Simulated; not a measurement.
Input:

Input:
```yaml
crystal:
  periodic: [false, false, false]
  atoms:
    - {symbol: Sr, position_ang: [0.00000000, 0.00000000, 0.00000000]}
basis:
  gaussian:
    orbitals: def2-TZVPD
hamiltonian:
  xc: {name: PBE0}
magnetization: {spin_polarized: true, initial_magnetization: 2}
scf: {lower_state_search: full}
```

Question: What final total energy does it print?

Answer: -30.61688 Eh (PBE0/def2-TZVPD, with the def2 effective core potential). This is the unrestricted triplet, an excited state: the ground state of Sr is the closed-shell 5s² singlet. The basis has 33 functions.
